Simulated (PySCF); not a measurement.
# C8H12: core ionisation energies

1-ethyl-1,4-cyclohexadiene, C8H12.
Structure used (PBE0-D3(BJ)/def2-SVP), in Å, numbered top down from 1:
```xyz
20
C8H12 angstrom
C      2.6394   -0.5639    0.4730
C      1.7615    0.1650   -0.5408
C      0.2931    0.1418   -0.2167
C     -0.3866    1.2643    0.0537
C     -1.8468    1.3182    0.3749
C     -2.5095   -0.0214    0.3270
C     -1.8505   -1.1505    0.0578
C     -0.3816   -1.2032   -0.2202
H      2.3970   -1.6359    0.5352
H      3.7031   -0.4856    0.2010
H      2.5149   -0.1351    1.4797
H      1.9133   -0.2879   -1.5386
H      2.0908    1.2130   -0.6247
H      0.1504    2.2197    0.0374
H     -1.9965    1.7745    1.3737
H     -2.3587    2.0154   -0.3169
H     -3.5857   -0.0579    0.5250
H     -2.3946   -2.1006    0.0380
H      0.1076   -1.8704    0.5157
H     -0.1992   -1.6996   -1.1943
```

Method used: delta-SCF UKS SCAN, pcX-2 on the ionised atom, pcseg-1 elsewhere, spin-free X2C (PySCF). Binding energies are ΔSCF values: E(core-ionised, relaxed orbitals) − E(ground state) at a fixed geometry, referred to the vacuum level.

Task: Give the core binding energies atom by atom.

Result: 
```json
{"atom(s)": "C1", "environment": "methyl carbon", "level": "C 1s", "binding energy (eV)": "290.44", "above the level's lowest (eV)": "+0.75", "count": "1"}
{"atom(s)": "C2", "environment": "allylic carbon", "level": "C 1s", "binding energy (eV)": "290.49", "above the level's lowest (eV)": "+0.80", "count": "1"}
{"atom(s)": "C3", "environment": "fully substituted alkene carbon", "level": "C 1s", "binding energy (eV)": "289.98", "above the level's lowest (eV)": "+0.29", "count": "1"}
{"atom(s)": "C4", "environment": "alkene CH carbon", "level": "C 1s", "binding energy (eV)": "289.69", "above the level's lowest (eV)": "0.00", "count": "1"}
{"atom(s)": "C5", "environment": "allylic carbon", "level": "C 1s", "binding energy (eV)": "290.57", "above the level's lowest (eV)": "+0.88", "count": "1"}
{"atom(s)": "C6", "environment": "alkene CH carbon", "level": "C 1s", "binding energy (eV)": "289.99", "above the level's lowest (eV)": "+0.30", "count": "1"}
{"atom(s)": "C7", "environment": "alkene CH carbon", "level": "C 1s", "binding energy (eV)": "290.01", "above the level's lowest (eV)": "+0.32", "count": "1"}
{"atom(s)": "C8", "environment": "allylic carbon", "level": "C 1s", "binding energy (eV)": "290.55", "above the level's lowest (eV)": "+0.86", "count": "1"}
```

Lowest listed C 1s: C4, bonded to C (double bond), C and H. Highest, 0.88 eV above it: C5, bonded to 2 C and 2 H. Summing the Pauling electronegativity differences to the bonded atoms, each weighted by its formal bond order, gives -0.35 for the lowest site and -0.70 for the highest; the largest sum, 0.00, belongs to C3, 0.59 eV below the top. The smallest sum, -1.05, belongs to C1, 0.75 eV above the lowest. The values 289.98, 289.99 and 290.01 eV; the values 290.55 and 290.57 eV lie too close for their order to be trusted.

Task: Which photon wavelength matches the C 1s of C4 threshold?

Result: λ = hc/E = 12398.42 eV Å / 289.69 eV = 42.799 Å.

Task: Which photon energy gives electrons from C 1s of C4 a kinetic energy of 150 eV, and what is their de Broglie wavelength?

Result: hν = 289.69 + 150 = 439.69 eV, recoil neglected; λ = 12.264 Å/√(E/eV) = 1.00 Å.

Isolated species at its PBE0-D3(BJ)/def2-SVP geometry (one conformer only).

The PySCF run behind this (20 atoms in its input) needed 4.4 min on one thread (processor not recorded).
